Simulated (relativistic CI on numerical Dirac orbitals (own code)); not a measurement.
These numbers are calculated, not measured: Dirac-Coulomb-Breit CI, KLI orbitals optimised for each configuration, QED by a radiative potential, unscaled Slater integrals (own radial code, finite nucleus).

Configurations in the expansion (outside the closed core [Kr] 4d10): 4f14 5s2 5p2, 4f14 5s 5p3, 4f14 5s2 5p 5d, 4f14 5p4, 4f14 5s2 5d2, 4f14 5s 5p2 5d, 4f14 5s2 5p 5f, 4f14 5s2 5p 5g, 4f14 5s 5p2 5f, 4f14 5p2 5d2, 4f14 5s2 5f2, 4f12 5s2 5p4, 4f14 5p3 5d, 4f13 5s2 5p3, 4f14 5s 5p 5d2, 4f14 5s2 5d 5f, 4f14 5s 5p2 5g, 4f14 5s2 5p 6s, 4f13 5s 5p4, 4f14 5s2 5d 6s, 4f14 5s2 5g2, 4f14 5p2 5f2, 4f14 5s2 5p 6p, 4f14 5s2 5d 5g, 4f14 5p3 5f, 4f14 5s 5p 5d 5f, 4f13 5s 5p3 5d, 4f14 5p3 6s, 4f13 5s2 5p 5d2, 4f14 5s 5p 5d 6s, 4f13 5s2 5p2 5d, 4f14 5s2 5f 6s, 4f14 5s 5p2 6s, 4f14 5s2 5p 6d, 4f14 5p2 5g2, 4f14 5s2 6s2. Levels of other configurations are missing.

At this charge energies of transitions that change n are usually good to better than 1 %, and those within a shell (Δn = 0) to a few per cent.

Outline of the computed level scheme of Md XXXVIII. Lowest level of each configuration: 4f14 5s2 5p2 3P_0 at 0.000 eV; 4f14 5s 5p3 3P°_2 at 215.246 eV; 4f14 5s2 5p 5d 3F°_2 at 262.575 eV; 4f14 5s 5p2 5d 3D_1 at 349.721 eV; 4f14 5p4 3P_2 at 445.181 eV; 4f13 5s2 5p3 3G_5 at 452.123 eV; 4f14 5s2 5p 5f 3G_3 at 453.442 eV.

Some strong electric-dipole decays among the lowest 45 levels: 4f14 5s2 5p 5d 3D°_1 → 4f14 5s2 5p2 3P_0 (3.6e+12 s⁻¹); 4f14 5s2 5p 5d 3P°_0 → 4f14 5s2 5p2 3P_1 (2.6e+12 s⁻¹); 4f14 5s2 5p 5d 3F°_3 → 4f14 5s2 5p2 1D_2 (2.4e+12 s⁻¹); 4f14 5s2 5p 5d 3P°_1 → 4f14 5s2 5p2 3P_1 (2.3e+12 s⁻¹); 4f14 5s2 5p 5d 3D°_2 → 4f14 5s2 5p2 1D_2 (1.7e+12 s⁻¹); 4f14 5s 5p3 1D°_2 → 4f14 5s2 5p2 1D_2 (1.6e+12 s⁻¹); 4f14 5s2 5p 5d 3D°_2 → 4f14 5s2 5p2 3P_1 (1.3e+12 s⁻¹); 4f14 5s 5p3 3S°_1 → 4f14 5s2 5p2 1D_2 (1.3e+12 s⁻¹).

LS names give the leading component of a level, which can be under half, so a name can repeat, a term be missing and a line seem to break the LS rules.

Cost: the run behind this needed 4.4 s of wall time on one thread (processor not recorded).
